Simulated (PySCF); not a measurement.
The numbers below are computed, except where a source is named.
## CH9N2O2Si2

The system: CH9N2O2Si2, a small molecule (built as: C site whose three back bonds go to OSiH3, NHSiH3, OH; end group NH); neutral, doublet. The structure, one conformer, was relaxed in the gas phase by PBE0-D3(BJ)/def2-SVP. No frequency run checks that it is a minimum.

SMILES: [NH]C(O)(N[SiH3])O[SiH3]

Coordinates in Å:
```
C1     -0.156   -0.671   -0.364
O2      1.159   -1.061   -0.110
Si3     1.883   -0.763    1.387
N4     -0.206    0.587   -1.030
Si5    -1.336    1.852   -0.595
O6     -0.861   -0.509    0.832
N7     -0.804   -1.664   -1.155
H8      1.357   -1.670    2.447
H9      3.322   -1.067    1.150
H10     1.723    0.660    1.798
H11     0.482    0.705   -1.765
H12    -1.039    2.494    0.719
H13    -2.746    1.367   -0.594
H14    -1.167    2.875   -1.672
H15    -1.469   -1.257    0.896
H16    -0.153   -1.887   -1.919
```

EPR values by unrestricted B3LYP, IGLO-III on C N O Si, pcH-1 on H.

Question: Predict g and the largest hyperfine couplings. Where does the spin sit?

Answer: g = 2.0024, 2.0030, 2.0056. The spin sits on N7 (96 %, bonded to 1 C + 1 H) by Mulliken populations.
| atom | isotope | isotropic (MHz) | dipolar, principal values (MHz) |
| --- | --- | --- | --- |
| N7 | 14N | 30.0 | -41.8, -41.2, 83.0 |
| H16 | 1H | -57.4 | -49.3, -9.4, 58.6 |
| C1 | 13C | -27.0 | -3.0, -1.7, 4.6 |
| N4 | 14N | 15.5 | -7.2, -6.9, 14.1 |
| O2 | 17O | -9.3 | -10.4, 4.8, 5.7 |
| H11 | 1H | -9.6 | -9.9, -2.0, 11.9 |

Question: How do the isotropic couplings move with BHandHLYP?

Answer: N7 30.0 to 42.1 MHz, H16 -57.4 to -70.0 MHz, C1 -27.0 to -33.4 MHz, N4 15.5 to 17.0 MHz.

Timing: of two timed runs behind this (inputs of 16 atoms), the shorter needed 2.8 min of wall time and the longer 3.1 min, on one thread of Arm Neoverse V1. The hosts were shared with other jobs, which can slow a run.
